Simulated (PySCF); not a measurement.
Settings: PySCF, density fitting, no solvent, no relativity; the PBE0-D3(BJ)/def2-SVP geometry of a molecule is the same in every run. Shieldings use GIAOs. Starting from HF/pcSseg-1, one thing was changed at a time: the functional to PBE, the functional to KT2, the functional to B97-D.

Changes against HF/pcSseg-1 in 5 molecules:

| molecule | changed to | mean 1H shielding (ppm) | mean 17O shielding (ppm) | mean 13C shielding (ppm) | HOMO energy (eV) |
| --- | --- | --- | --- | --- | --- |
| CC(=O)[SiH]1CC1 | PBE | -0.65 | +44.3 | -15.9 | +4.16 |
| CC(=O)[SiH]1CC1 | KT2 | -0.63 | +101.7 | -8.1 | +3.99 |
| CC(=O)[SiH]1CC1 | B97-D | -0.39 | +79.2 | -14.9 | +4.15 |
| C#CC[SiH2]OC | PBE | -0.79 | -37.1 | -11.6 | +3.85 |
| C#CC[SiH2]OC | KT2 | -0.84 | -36.3 | -5.3 | +3.83 |
| C#CC[SiH2]OC | B97-D | -0.51 | -37.0 | -10.2 | +3.90 |
| CO[C@H]1C=C1[SiH3] | PBE | -0.68 | -40.2 | -14.4 | +4.58 |
| CO[C@H]1C=C1[SiH3] | KT2 | -0.67 | -42.5 | -6.4 | +4.44 |
| CO[C@H]1C=C1[SiH3] | B97-D | -0.39 | -40.3 | -11.9 | +4.56 |
| [SiH3]OC1=CCC1 | PBE | -0.78 | -43.1 | -11.7 | +3.62 |
| [SiH3]OC1=CCC1 | KT2 | -0.80 | -39.4 | -5.8 | +3.59 |
| [SiH3]OC1=CCC1 | B97-D | -0.48 | -39.3 | -11.0 | +3.66 |
| O=C1CC[C@@H]1[SiH3] | PBE | -0.72 | +2.0 | -14.3 | +5.09 |
| O=C1CC[C@@H]1[SiH3] | KT2 | -0.74 | +37.6 | -8.1 | +4.92 |
| O=C1CC[C@@H]1[SiH3] | B97-D | -0.44 | +27.7 | -13.8 | +5.07 |

For `C[C@@H]1C=C1O[SiH3]` the HF/pcSseg-1 run gave mean 1H shielding 28.56 ppm, mean 17O shielding 277.9 ppm, mean 13C shielding 123.9 ppm, HOMO energy -9.09 eV. The changed runs lost their labels:

| run | mean 1H shielding (ppm) | mean 17O shielding (ppm) | mean 13C shielding (ppm) | HOMO energy (eV) |
| --- | --- | --- | --- | --- |
| A | 27.88 | 234.3 | 116.2 | -5.44 |
| B | 28.19 | 236.1 | 112.1 | -5.38 |
| C | 27.90 | 233.1 | 111.0 | -5.42 |

Problem. Which run belongs to which change?

Solution. A: KT2; B: B97-D; C: PBE.

```csv
run,"change of mean 1H shielding (ppm), here / mean of the others","change of mean 17O shielding (ppm), here / mean of the others","change of mean 13C shielding (ppm), here / mean of the others","change of HOMO energy (eV), here / mean of the others",next best match
A,-0.68 / -0.74,-43.6 / +4.2,-7.7 / -6.7,+3.65 / +4.15,PBE
B,-0.37 / -0.44,-41.8 / -1.9,-11.8 / -12.4,+3.71 / +4.27,PBE
C,-0.66 / -0.72,-44.8 / -14.8,-12.9 / -13.6,+3.67 / +4.26,B97-D
```

Each run is given to the change whose mean effect on the other molecules lies nearest, every quantity measured in units of its scatter between molecules.

Problem. Would one quantity have been enough? Give each run to the change with the nearest mean effect on that quantity alone.

Solution. mean 1H shielding: 2 of 3 runs rightly; mean 13C shielding: 2 of 3 runs rightly; mean 17O shielding: 1 of 3 runs rightly; HOMO energy: 1 of 3 runs rightly.

Only sets that this rule tells apart clearly are shown.

Wall times with 14 atoms in the input: HF/pcSseg-1 NMR shielding (6 runs), 5.3 to 13 s each; PBE/pcSseg-1 NMR shielding (6 runs), 17 to 30 s each; B97-D/pcSseg-1 NMR shielding (6 runs), 17 to 26 s each; KT2/pcSseg-1 NMR shielding (6 runs), 17 to 31 s each. They ran on one thread of Arm Neoverse V1 or Arm Neoverse V2. The times give a sense of scale, and aren't a controlled comparison. The hosts were shared with other jobs, which can slow a run.
